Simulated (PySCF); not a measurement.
## Excitation energy of Po²⁺ by level of theory

Po²⁺ [Xe] 4f14 5d10 6s2 6p2 (3P) → Po²⁺ [Xe] 4f14 5d10 6s1 6p2 7s1 (5P), as a difference of total energies. Calculation: PySCF 2.14, in aug-cc-pwCVTZ-PP with ECP60MDF (8s7p6d4f1g, 96 functions); scalar relativity through the core potential. Correlated levels: valence: 5s2 5p6 5d10 frozen. The calculations carry no spin-orbit coupling.

| method | excitation energy (eV) |
| --- | --- |
| UHF | 20.870 |
| MP2 (valence) | 21.588 |
| SCS-MP2 (valence) | 21.931 |
| CCSD (valence) | 21.700 |
| CCSD(T) (valence) | 21.717 |

Problem. How much does correlation contribute at CCSD(T) (valence)?

Solution. 21.717 − (20.870) = 0.847 eV, measured against UHF.

Spin-orbit coupling is strong in these open shells (close to jj coupling). The scalar numbers leave it out and a first-order estimate fails, so it can dominate the gap to the real levels.

The promoted electron is Rydberg-like, and one or two diffuse shells describe it only roughly, which tends to raise the upper state.
